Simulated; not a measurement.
Correlation energies from several functionals, in hartree. Species: Lr+ [Rn] 5f14 7s2; N [He] 2s2 2p3; Cm+ [Rn] 5f7 7s2. Method: non-relativistic Kohn-Sham, r2SCAN, spin-polarised, spherical densities, point nucleus; meta-GGA in the generalised Kohn-Sham scheme; computed with a radial shooting solver on a logarithmic mesh with Libxc functionals. Every spin shell is full or empty, so the densities are truly spherical. Functionals are evaluated on that one density, not self-consistently.

PW92: Lr+ -11.049; N -0.42656; Cm+ -10.089
PZ: Lr+ -11.064; N -0.42092; Cm+ -10.093
Wigner: Lr+ -5.5403; N -0.26713; Cm+ -5.0554
PBE: Lr+ -6.6585; N -0.17914; Cm+ -6.0130
PW91: Lr+ -7.1206; N -0.19738; Cm+ -6.4413
OP (B88): Lr+ -5.5958; N -0.19367; Cm+ -5.0938
TPSS: Lr+ -6.6560; N -0.18410; Cm+ -6.0109
revTPSS: Lr+ -6.7042; N -0.19236; Cm+ -6.0582
r2SCAN: Lr+ -6.7312; N -0.18127; Cm+ -6.0887

Cost: 3 timed runs behind this took 0.1 to 0.57 s of wall time each, on one thread (processor not recorded).
